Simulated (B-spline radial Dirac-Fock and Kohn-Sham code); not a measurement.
## The L3-M45M45 Auger spectrum of Md⁴⁵⁺

System: Md⁴⁵⁺, configuration [Kr] 4d10 4f10.

These are calculated numbers from an atomic code on a B-spline grid; the model is Dirac-Fock ΔSCF + Breit + QED. The two-hole levels come from diagonalising the Coulomb interaction among the jj configurations; intensities are independent-particle Coulomb rates. Kinetic energies are from the vacuum level. Correlation and solid-state effects are left out. Open outer shells are spectators and are not coupled to the holes.

| kinetic energy (eV) | J | leading jj holes (weight) | leading LS term (weight) | intensity (%) |
| --- | --- | --- | --- | --- |
| 9583.7 | 0 | M4M4 (1.00) | ³P0 (0.56) | 0.5 |
| 9618.0 | 2 | M4M4 (1.00) | ³F2 (0.65) | 2.7 |
| 9882.5 | 4 | M4M5 (1.00) | ¹G4 (0.83) | 47.2 |
| 9883.6 | 1 | M4M5 (1.00) | ³P1 (1.00) | 0.4 |
| 9890.1 | 2 | M4M5 (1.00) | ³P2 (0.51) | 6.1 |
| 9904.2 | 3 | M4M5 (1.00) | ³F3 (1.00) | 8.1 |
| 10136.2 | 0 | M5M5 (1.00) | ¹S0 (0.56) | 1.5 |
| 10165.8 | 2 | M5M5 (1.00) | ¹D2 (0.48) | 7.7 |
| 10178.0 | 4 | M5M5 (1.00) | ³F4 (0.83) | 25.9 |

The strongest line, by its leading LS label ¹G4, lies at 9882.5 eV. The mean weight of the leading component is 1.00 in jj and 0.71 in LS coupling, so jj labels describe these levels better.
